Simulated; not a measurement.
Yb V, configuration [Xe] 4f12. Method: Dirac Kohn-Sham, revPBE, spin-unpolarised, spherical densities, finite nucleus; open shells are shared between the two j in proportion to 2j + 1; Fermi nuclear charge, rms radius 5.3108 fm; computed with a radial shooting solver on a logarithmic mesh with Libxc functionals.

Radial electron density D(r) = 4 pi r^2 rho(r):

```
   r/bohr * D(r) (the largest magnitude, 126, reaches the edge; | marks zero)
 0.001109 |  *
 0.001479 |    *
 0.001972 |       *
  0.00263 |          *
  0.00348 |               *
 0.004642 |                     *
 0.006191 |                             *
 0.008258 |                                    *
  0.01101 |                                         *
  0.01469 |                                         *
  0.01959 |                                       *
  0.02613 |                                     *
  0.03485 |                                        *
  0.04648 |                                                 *
    0.062 |                                                      *
  0.08203 |                                                *
   0.1094 |                                         *
   0.1459 |                                               *
   0.1946 |                                              *
   0.2596 |                             *
   0.3462 |                       *
   0.4618 |                           *
   0.6159 |                   *
   0.8215 |         *
    1.096 |     *
     1.45 |  *
    1.934 |*
    2.579 *
     3.44 *
    4.588 *
```

D(r) has 4 maxima, at r = 0.0136, 0.0605, 0.169, 0.454 bohr, and minima at 0.0263, 0.109, 0.322 bohr, inside which lie 2.02, 11.11, 29.69 electrons.

Run time: the run behind this took 0.13 s of wall time on one thread (processor not recorded).
